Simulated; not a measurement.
Consider the ligand exchange at the Si–O bond: `FC([SiH3])O[SiH3]` + `OB[SiH3]` → `[SiH3]BO[SiH3]` + `OC(F)[SiH3]`.

Computed with an electronic-structure code on PBE0-D4/def2-TZVP structures; ΔE is electronic, products minus reactants. CCSD(T)/CBS adds triple-zeta CCSD(T) − MP2 to the extrapolated MP2 energy (def2 sets, frozen cores). Functionals use def2-TZVPP. Each species was taken in one conformer, which may not be the lowest.

```json
{"level": "PBE-D4", "ΔE (kJ/mol)": "2.6"}
{"level": "PBE0", "ΔE (kJ/mol)": "0.2"}
{"level": "HF/def2-TZVPP", "ΔE (kJ/mol)": "-4.1"}
{"level": "HF/CBS(def2)", "ΔE (kJ/mol)": "-4.6"}
```

(1) What does CCSD(T)/CBS give? (Estimate.)

Largest T1 diagnostic among the species: 0.014.

Results:

(1) The program gave: +0.5 kJ/mol. The listed levels differ from it by 2.1, -0.3, -4.6, -5.1 kJ/mol.

In def2-TZVPP, CCSD(T) changes the Hartree–Fock value by +5.6 kJ/mol (the triples alone add +1.0 kJ/mol) and MP2 changes it by +6.0 kJ/mol.

CCSD(T)/CBS has its own doubt, a few kJ/mol and more with outer-core shells, so smaller differences from it don't rank the levels.

Wall-clock times of runs on species here (8 to 12 atoms): PBE-D4/def2-TZVPP single point (4 runs), 1.8 to 3.6 s each; CCSD(T)/def2-TZVPP single point (4 runs), 23 s to 9.7 min each. They ran on 2 to 4 threads of Arm Neoverse V1 or Arm Neoverse V2. The hosts were shared with other jobs. The program was a development build.
